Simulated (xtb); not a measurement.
Here is a job for xtb.
```
$ xtb mol.xyz --gfn 2 --alpb hexane --json

# file mol.xyz
7

C     -0.00144414     0.73000800    -0.35995311
O     -0.00748305     0.00189188     0.82965293
C      0.00790651    -0.73164183    -0.35653572
H      0.91359944     1.26850639    -0.57927564
H     -0.91922625     1.25674262    -0.59577996
H     -0.90305435    -1.27117243    -0.58986961
H      0.92977134    -1.25940866    -0.57336529
```

### Question
What does this run give for the total energy, partial charges in atom order, dipole moment, HOMO-LUMO gap?

### Answer

The total energy is -10.349911 Ha and the partial charges in atom order is C1 0.07, O2 -0.35, C3 0.07, H4 0.05, H5 0.05, H6 0.05, H7 0.05. The dipole moment is 2.27 D. The HOMO-LUMO gap comes out as 9.19 eV.
